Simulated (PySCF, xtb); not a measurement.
C2H5FO2Si, SMILES F[Si@@H](C)C(=O)O.

GFN2-xTB (xtb) at its own geometry gives an orbital gap of 3.71 eV and a dipole moment of 2.45 D.

Coordinates come from a B3LYP-D3(BJ)/def2-SVP optimisation. The structure was generated by enumeration; whether it is a known compound was not checked. The values are those of a single conformer.

**Question.** What does CAM-B3LYP/def2-TZVP (PySCF) give? (The exact figures need the calculation; the answer reports its results.)

**Answer.** gap 9.79 eV (levels -9.50 and 0.29 eV), dipole 0.66 D.
